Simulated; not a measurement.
Reactions of `[CH3][In]([F])[O][Si](O)(O)O`.

Calculated with an electronic-structure code (gas phase, PBE0-D4/def2-TZVP geometries, no zero-point term in ΔE). CCSD(T)/CBS adds triple-zeta CCSD(T) − MP2 to the extrapolated MP2 energy (def2 sets, frozen cores). This one scheme is used for every species. DFT in def2-TZVPP. def2 core potentials past Kr. For In outer-core shells are correlated without core-valence functions, which leaves a few kJ/mol of doubt a bond. One conformer a species, not always the lowest. Close contacts that the SMILES don't draw, and that count in the energies: O···In 2.38 Å in `[CH3][In]([F])[O][Si](O)(O)O`.

```csv
reaction,CCSD(T)/CBS(def2) (kcal/mol)
`[CH3][In]([F])[O][Si](O)(O)O` + H₂S → `O[Si](O)(O)S` + `[CH3][In]([OH])[F]`,26.9
`[CH3][In]([F])[O][Si](O)(O)O` + `CO[SiH](C)O` → `CO[SiH](C)O[Si](O)(O)O` + `[CH3][In]([OH])[F]`,?
`[CH3][In]([F])[O][Si](O)(O)O` + H–F → `O[Si](O)(O)F` + `[CH3][In]([OH])[F]`,4.6
`[CH3][In]([F])[O][Si](O)(O)O` + H₂O → `[CH3][In]([OH])[F]` + `O[Si](O)(O)O`,14.0
`[CH3][In]([F])[O][Si](O)(O)O` + CH₃OH → `C[O][In]([CH3])[F]` + `O[Si](O)(O)O`,?
`[CH3][In]([F])[O][Si](O)(O)O` + `O[SiH3]` → `[CH3][In]([F])[O][SiH3]` + `O[Si](O)(O)O`,7.9
`[CH3][In]([F])[O][Si](O)(O)O` + `[OH][AlH2]` → `O[Si](O)(O)[O][AlH2]` + `[CH3][In]([OH])[F]`,8.3
```

Question: Fill in the missing values. (Best estimate.)

Answer: the program gave: `[CH3][In]([F])[O][Si](O)(O)O` + `CO[SiH](C)O` → `CO[SiH](C)O[Si](O)(O)O` + `[CH3][In]([OH])[F]`: +8.4 kcal/mol; `[CH3][In]([F])[O][Si](O)(O)O` + CH₃OH → `C[O][In]([CH3])[F]` + `O[Si](O)(O)O`: +12.7 kcal/mol.

Largest T1 diagnostic: 0.016, for `[CH3][In]([OH])[F]`.

Wall times of runs on species here (2 to 19 atoms): PBE0-D4/def2-TZVPP single point (16 runs), 0.15 to 13 s each on 2 to 6 threads, plus one NVIDIA H100 GPU for 3 of the runs; PBE0-D4/def2-TZVP vibrational analysis (14 runs), 0.8 s to 6 min each on 2 to 4 threads, plus one NVIDIA H100 GPU for 2 of the runs. They ran on various AMD EPYC and Arm Neoverse processors (where recorded). Some hosts and some GPUs were shared with other jobs. The program was a development build.
